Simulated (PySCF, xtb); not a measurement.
B(F)2(OH)(NH3) (BF2H4NO), SMILES N.FB(F)O (of its parts, which are bonded in the computed structure), neutral, multiplicity 1. The values are those of a single conformer.

Harmonic wavenumbers (cm⁻¹) from GFN2-xTB in xtb at its own minimum, in rising order: 50, 192, 264, 268, 381, 394, 406, 570, 634, 650, 792, 936, 1128, 1160, 1199, 1472, 1481, 3425, 3449, 3458, 3680.

### Question
What does B3LYP-D3(BJ)/def2-SVP (PySCF) give at its own minimum? (An estimate is asked for; the answer gives what the named calculation found.)

### Answer
67, 151, 283, 284, 446, 460, 464, 643, 790, 803, 855, 1090, 1222, 1273, 1278, 1602, 1611, 3460, 3585, 3588, 3878. Paired by order, the mean absolute difference is 92 cm⁻¹ and the zero-point energies are 37.2 and 39.8 kcal/mol.
